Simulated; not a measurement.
Here is a job for the program.
Input:
```yaml
crystal:
  periodic: [false, false, false]
  atoms:
    - {symbol: O, position_ang: [0.27524919, -0.58420743, -0.62303532]}
    - {symbol: C, position_ang: [0.09401883, 0.90333784, -0.29403238]}
    - {symbol: C, position_ang: [1.02460482, -1.20359562, 0.34229042]}
    - {symbol: C, position_ang: [-1.27934567, 1.02284955, 0.39588235]}
    - {symbol: H, position_ang: [-0.06509560, 1.31189351, -1.33559503]}
    - {symbol: H, position_ang: [1.24877528, -2.23160334, 0.01033964]}
    - {symbol: H, position_ang: [1.98223373, -0.68204747, 0.53292018]}
    - {symbol: H, position_ang: [0.50182452, -1.27623020, 1.31766778]}
    - {symbol: H, position_ang: [-2.14125770, 0.55895431, -0.13156786]}
    - {symbol: H, position_ang: [-1.24810032, 0.57100939, 1.39663175]}
    - {symbol: H, position_ang: [-1.51604143, 2.08613261, 0.52904382]}
basis:
  gaussian:
    orbitals: STO-3G
total_charge: -1
magnetization: {spin_polarized: false}
correlation: {method: ccsd_t, electrons: outside_noble_gas}
accuracy: high
```

Task: What does this run give for the number of basis functions, coupled-cluster correlation energy (without the perturbative part), MP2 correlation energy, T1 diagnostic, total energy?

Result: 
```json
{
  "number_of_basis_functions": "27",
  "coupled-cluster correlation energy (without the perturbative part)": "-0.2377 Eh",
  "MP2 correlation energy": "-0.1780 Eh",
  "T1 diagnostic": "0.008",
  "total_energy": "-190.1081 Eh"
}
```

A gas-phase anion may not be bound at this level; its values then depend on the basis.
